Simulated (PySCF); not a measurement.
Compound: C₅H₇O₃ (doublet state).
Z-matrix (Å and degrees, GFN2-xTB geometry), rows numbered from 1:
```
C 
C   1  1.4702
C   2  1.5540  1  111.83
C   3  1.5443  2  113.00  1  -179.82
O   4  1.4123  3  104.04  2   111.22
C   5  1.3463  4  110.41  3     5.60
O   6  1.1845  5  124.44  4   178.57
O   6  1.3420  5  110.92  4    -1.13
H   1  1.0710  2  120.65  3    94.61
H   1  1.0727  2  119.71  3   -74.26
H   2  1.0946  1  110.74  3   118.12
H   2  1.0919  1  110.76  3  -120.29
H   3  1.0946  2  109.69  1    53.51
H   4  1.0931  3  112.54  2    -6.44
H   4  1.0943  3  112.69  2  -130.79
```

The hyperfine couplings belong to this conformer and change with its torsions.

As a line formula: `[C@H]1(OC(OC1)=O)C[CH2]` [radical].

Method used: UKS B3LYP, pcH-1 on C H O, non-relativistic, mean-field spin-orbit, GIAO in PySCF. One conformer (not necessarily the lowest) at the GFN2-xTB geometry, without solvent, vibrations or thermal averaging. Couplings are sensitive to structure, and on GFN2-xTB geometries they can be far from those on DFT ones. Stability of the SCF solution: not tested.

(1) Match the computed a_iso(13C) values +97.4, +86.3, -33.0, +1.8 MHz with the sites C1; C2; C3; C4.

(2) The isotropic 1H couplings, averaged over equivalent nuclei, are -62.7, +62.5, +15.3, -4.5, +2.6, +0.2 MHz. Assign them to H9/H10; H11; H12; H13; H14; H15.

## Answers

(1) 
```
site  a_iso (MHz)  ρ(0) (bohr⁻³)                 position  distance from C1 (Å)  spin population  largest |T| (MHz)
  C1        +97.4        +0.0866  largest spin population                  0.00            +1.08              162.7
  C2        -33.0        -0.0293           1 bond from C1                  1.47            -0.09                2.6
  C3        +86.3        +0.0767          2 bonds from C1                  2.51            +0.05               13.8
  C4         +1.8        +0.0016          3 bonds from C1                  3.88            +0.01                2.5
```

(2) 
| site | a_iso (MHz) | ρ(0) (bohr⁻³) | position | distance from C1 (Å) | bound to | spin population there | largest \|T\| (MHz) |
| --- | --- | --- | --- | --- | --- | --- | --- |
| H9/H10 | -62.7 | -0.0140 | α, 1 bond from C1 | 1.07 | C1 | +1.08 | 39.8 |
| H11 | +62.5 | +0.0140 | β, 2 bonds from C1 | 2.12 | C2 | -0.09 | 9.7 |
| H12 | +15.3 | +0.0034 | β, 2 bonds from C1 | 2.12 | C2 | -0.09 | 9.5 |
| H13 | -4.5 | -0.0010 | γ, 3 bonds from C1 | 2.71 | C3 | +0.05 | 7.7 |
| H14 | +0.2 | 0.0000 | 4 bonds from C1 | 4.06 | C4 | +0.01 | 2.6 |
| H15 | +2.6 | +0.0006 | 4 bonds from C1 | 4.60 | C4 | +0.01 | 2.0 |

ρ(0) is the spin density at the nucleus and T the dipolar tensor; entries for several nuclei are means. The Mulliken spin populations are largest on C1 (+1.08) and C2 (-0.09). C1 is the only atom above +0.15. The positive populations add up to 1.18 and the negative ones to -0.18, together 2S = 1. The angles at C1 add up to 359.1°, so it is planar; its axial dipolar tensor and the negative couplings of its protons fit spin in a p orbital normal to that plane.

Means are taken over nuclei equivalent by connectivity, which assumes that they swap fast.

Hardware: one thread, Arm Neoverse V2 (aarch64), no GPU, shared host with 96 logical CPUs at a one-minute load of 61. Cost: 69 s wall (with the writing of density and orbital grids), 0.97 GiB resident at most.
